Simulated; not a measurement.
Reactions of `C[CH2][In]([F])[F]`.

Calculated with an electronic-structure code (gas phase, PBE0-D4/def2-TZVP geometries, no zero-point term in ΔE). CCSD(T)/CBS is the MP2 limit (def2-TZVPP, def2-QZVPP) plus CCSD(T) − MP2 in def2-TZVPP, frozen cores. This one scheme is used for every species. def2 core potentials past Kr. For Br, Ge, In outer-core shells are correlated without core-valence functions, which leaves a few kJ/mol of doubt a bond. Scalar relativity is left out up to krypton. One conformer a species, not always the lowest.

Task: Order these by ΔE at CCSD(T)/CBS, lowest first. (An estimate is asked.)
A. `C[CH2][In]([F])[F]` + `[OH][In]([Cl])[Br]` → `C[O][In]([Cl])[Br]` + `[CH3][In]([F])[F]`
B. `C[CH2][In]([F])[F]` + `[NH2][GeH3]` → `CC[NH][GeH3]` + `[F][InH][F]`
C. `C[CH2][In]([F])[F]` + H₂S → `[F][In]([F])[SH]` + `CC`
D. `C[CH2][In]([F])[F]` + `CB(O)F` → `CCOB(C)F` + `[F][InH][F]`
E. `C[CH2][In]([F])[F]` + `C#CCOC` → `C#[C][In]([F])[F]` + `CCCOC`

Result: C (-89.9 kJ/mol), E (-26.6 kJ/mol), A (+50.0 kJ/mol), B (+58.3 kJ/mol), D (+68.7 kJ/mol).

Largest T1 diagnostic: 0.017, for `[F][InH][F]`.

Wall-clock times of runs on species here: CCSD(T)/def2-QZVPP single point (2 runs), 8 s to 4.8 min each. They ran on 2 threads (processor not recorded). Development build of the program.
